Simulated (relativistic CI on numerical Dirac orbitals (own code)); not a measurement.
## Forbidden transitions in Es XI

Calculated at this level of theory: Dirac-Coulomb-Breit CI, separate exchange-only KLI orbitals for each configuration, QED by a radiative potential, unscaled Slater integrals (own radial code, finite nucleus).

Configuration list (outside the closed core [Xe] 4f14 5d10 6s2): 5f7 6p2, 5f9, 5f8 6d, 5f8 7s. The list is cut by size and lacks configurations that can hold low levels.

| λ vac (nm) | Lower | Upper | Type | A (s⁻¹) | E lower (cm⁻¹) | E upper (cm⁻¹) |
| --- | --- | --- | --- | --- | --- | --- |
| 153.31 | 5f7 6p2 10P°_7/2 [1] | 5f7 6p2 6G°_7/2 [28] | M1 | 5.52e+01 | 0.0 | 65226.6 |
| 180.61 | 5f7 6p2 10P°_7/2 [1] | 5f7 6p2 6D°_5/2 [16] | M1 | 1.96e+02 | 0.0 | 55367.5 |
| 201.79 | 5f7 6p2 10P°_7/2 [1] | 5f7 6p2 4D°_7/2 [12] | M1 | 2.06e+02 | 0.0 | 49557.3 |
| 218.87 | 5f7 6p2 10P°_7/2 [1] | 5f7 6p2 6D°_9/2 [10] | M1 | 5.59e+01 | 0.0 | 45689.1 |
| 273.51 | 5f7 6p2 10P°_7/2 [1] | 5f7 6p2 6I°_7/2 [4] | M1 | 1.02e+02 | 0.0 | 36562.1 |
| 288.05 | 5f7 6p2 10P°_7/2 [1] | 5f7 6p2 6D°_5/2 [3] | M1 | 3.65e+02 | 0.0 | 34716.3 |
| 348.86 | 5f7 6p2 6I°_7/2 [4] | 5f7 6p2 6G°_7/2 [28] | M1 | 6.50e+01 | 36562.1 | 65226.6 |
| 364.17 | 5f7 6p2 4D°_7/2 [2] | 5f7 6p2 6I°_7/2 [14] | M1 | 5.64e+01 | 26443.3 | 53902.8 |
| 369.51 | 5f7 6p2 6I°_9/2 [5] | 5f7 6p2 6G°_7/2 [28] | M1 | 6.83e+01 | 38164.1 | 65226.6 |
| 378.17 | 5f7 6p2 10P°_7/2 [1] | 5f7 6p2 4D°_7/2 [2] | M1 | 2.20e+02 | 0.0 | 26443.3 |
| 386.19 | 5f7 6p2 6I°_9/2 [5] | 5f7 6p2 4G°_7/2 [27] | M1 | 8.06e+01 | 38164.1 | 64058.0 |
| 386.99 | 5f7 6p2 4D°_7/2 [2] | 5f7 6p2 6G°_5/2 [13] | M1 | 1.49e+02 | 26443.3 | 52283.7 |
| 427.49 | 5f7 6p2 6I°_9/2 [5] | 5f7 6p2 4G°_11/2 [23] | M1 | 6.42e+01 | 38164.1 | 61556.4 |
| 460.06 | 5f7 6p2 6D°_5/2 [3] | 5f7 6p2 6D°_3/2 [18] | M1 | 1.52e+02 | 34716.3 | 56452.4 |
| 547.53 | 5f7 6p2 6D°_9/2 [10] | 5f7 6p2 4G°_9/2 [25] | M1 | 1.27e+02 | 45689.1 | 63953.0 |
| 569.24 | 5f7 6p2 6D°_5/2 [3] | 5f7 6p2 6G°_5/2 [13] | M1 | 1.31e+02 | 34716.3 | 52283.7 |
| 576.68 | 5f7 6p2 6I°_7/2 [4] | 5f7 6p2 6I°_7/2 [14] | M1 | 2.81e+02 | 36562.1 | 53902.8 |
| 606.13 | 5f7 6p2 6I°_17/2 [7] | 5f7 6p2 4N°_17/2 [21] | M1 | 1.06e+02 | 42385.0 | 58883.2 |
| 853.19 | 5f7 6p2 4D°_7/2 [2] | 5f7 6p2 6I°_9/2 [5] | M1 | 4.48e+01 | 26443.3 | 38164.1 |
| 988.26 | 5f7 6p2 4D°_7/2 [2] | 5f7 6p2 6I°_7/2 [4] | M1 | 7.91e+01 | 26443.3 | 36562.1 |

Terms are leading LS components. Brackets give the number of a level in order of energy, since labels repeat. The list gives strong lines, with weight on those to low levels, among the lowest 400 of 8223 levels, so that lines to higher ones, which can be the strongest, are missing. Levels whose partners in the same complex of configurations lie outside the list can be far off, and so can their lines. Rates are taken at the computed energies, electric ones in the length gauge.

At this charge energies of transitions that change n are usually good to better than 1 %, and those within a shell (Δn = 0) to a few per cent. Terms inside the open d or f shell come out 10 to 20 % too wide with unscaled integrals. Levels and lines within the n = 5 or 6 shells can be off by up to 10 % or somewhat more, and those that change n by about 2 %, since core polarisation is missing.

LS names give the leading component of a level, which can be under half, so a name can repeat, a term be missing and a line seem to break the LS rules.

The run behind this took 27 s of wall time on one thread (processor not recorded).
